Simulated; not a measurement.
C IV, configuration 2s1 3d2 (not the ground configuration). All-electron calculation, non-relativistic Kohn-Sham, PBE, spin-polarised, spherical densities, point nucleus; open shells are filled with parallel spins first. Program: a radial shooting solver on a logarithmic mesh with Libxc functionals.

X-ray form factor f0, the Fourier transform of the density (f0(0) = 3):

sin(theta)/lambda (1/angstrom)  f0 (electrons)
0.05                                     2.799
0.1                                      2.290
0.15                                     1.677
0.2                                      1.131
0.25                                     0.725
0.3                                      0.452
0.4                                      0.163
0.5                                      0.040
0.6                                     -0.011
0.8                                     -0.017
1                                        0.011
1.25                                     0.033
1.5                                      0.037
2                                        0.026

Cost: the calculation behind this needed 0.05 s (wall time) on one thread (processor not recorded).
